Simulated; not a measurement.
Reactions of `[BH2][InH][F]`.

Program: an electronic-structure code. Geometries: PBE0-D4/def2-TZVP. ΔE: electronic, gas phase. CCSD(T)/CBS is the MP2 limit (def2-TZVPP, def2-QZVPP) plus CCSD(T) − MP2 in def2-TZVPP, frozen cores. This one scheme is used for every species. Double bonds are as drawn, so ΔE can hold a change between cis and trans. DFT in def2-TZVPP. def2 core potentials past Kr. For Ga, In, Sn outer-core shells are correlated without core-valence functions, which leaves a few kJ/mol of doubt a bond. Scalar relativity is left out up to krypton. Each species was taken in one conformer, which may not be the lowest. Close contacts that the SMILES don't draw, and that count in the energies: Ga···S 2.62 Å in `S[CH2][GaH2]`.

```
                                                                 reaction  B2PLYP (kcal/mol)  ωB97M-V (kcal/mol)  ωB97X-V (kcal/mol)
  `[BH2][InH][F]` + `FC/C=C/[SiH3]` → `[BH2][InH][CH2]F` + `F/C=C/[SiH3]`               38.7                37.4                38.2
                        `[BH2][InH][F]` + `N#CO` → `N#C[O][InH][F]` + BH₃              -16.8               -15.1               -16.0
  `[BH2][InH][F]` + `[SiH3]C[O][ZnH]` → `[BH2][InH][O][ZnH]` + `FC[SiH3]`                5.5                 7.5                 7.5
                 `[BH2][InH][F]` + `O[SiH2]S` → `BO[SiH2]S` + `[F][InH2]`              -34.8               -35.0               -34.5
          `[BH2][InH][F]` + `CN([SiH3])CF` → `BN(C)CF` + `[F][InH][SiH3]`              -35.7               -35.3               -34.6
            `[BH2][InH][F]` + `O=C=N[SiH3]` → `BN=C=O` + `[F][InH][SiH3]`              -16.9               -16.7               -16.1
              `[BH2][InH][F]` + `O1[SiH2]P1` → `[F][InH2]` + `B[SiH]1OP1`               -1.2                -1.1                -0.6
       `[BH2][InH][F]` + `S[CH2][GaH2]` → `[F][InH][SH]` + `B[CH2][GaH2]`              -44.8               -44.3               -43.5
         `[BH2][InH][F]` + `CCN[SiH2]Cl` → `BN(CC)[SiH2]Cl` + `[F][InH2]`              -34.5               -35.6               -34.5
`[BH2][InH][F]` + `F[CH2][SnH2][F]` → `[BH2][SnH2][CH2]F` + `[F][InH][F]`                1.4                 1.4                 1.4
```

(1) Give the CCSD(T)/CBS values in the same order. (An estimate is asked.)

Largest T1 diagnostic: 0.021, for `B[SiH]1OP1`.

## Answers

(1) The calculation gave: 39.7, -16.2, 5.9, -33.3, -35.0, -15.7, -0.6, -43.5, -34.3, 0.6 kcal/mol.

Wall times of runs on species here (4 to 15 atoms): PBE0-D4/def2-TZVPP single point (28 runs), 0.45 to 4.7 s each on 2 to 4 threads, plus one NVIDIA H100 GPU for one of the runs; wB97M-V/def2-TZVPP single point (28 runs), 1.5 to 17 s each on 2 to 4 threads, plus one NVIDIA H100 GPU for one of the runs; CCSD(T)/def2-QZVPP single point (5 runs), 4.6 s to 2.1 min each on 2 threads, plus one NVIDIA H100 GPU for 3 of the runs; PBE0-D4/def2-TZVP vibrational analysis (22 runs), 3.5 s to 3 min each on 2 to 4 threads, plus one NVIDIA H100 GPU for one of the runs. They ran on various AMD EPYC, Arm Neoverse and Intel Xeon processors (where recorded). Some hosts and some GPUs were shared with other jobs. The program was a development build.
